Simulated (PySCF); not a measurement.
Electron correlation in Ac³⁺ (actinium, charge +3)

[Rn], closed-shell 1S. All numbers are calculated (PySCF 2.14, scalar relativity by spin-free X2C-1e, in cc-pVDZ-X2C (9s8p6d4f1g, 100 functions)). Frozen: [Kr] 4d10 4f14; 26 electrons correlated.

```json
{"level": "CCSD", "correlation energy (mhartree)": "-409.89"}
{"level": "(T)", "correlation energy (mhartree)": "-7.73"}
{"level": "CCSD(T)", "correlation energy (mhartree)": "-417.62"}
```

Diagnostics: T1 = 0.0025, D1 = 0.0052, largest double amplitude 0.024.

**Question.** Is a single reference adequate?

**Answer.** Yes, within this model without spin-orbit coupling: T1 lies below 0.03 and no double amplitude reaches 0.07.

This basis was not built for core-valence correlation, so the inner-shell part is incomplete.
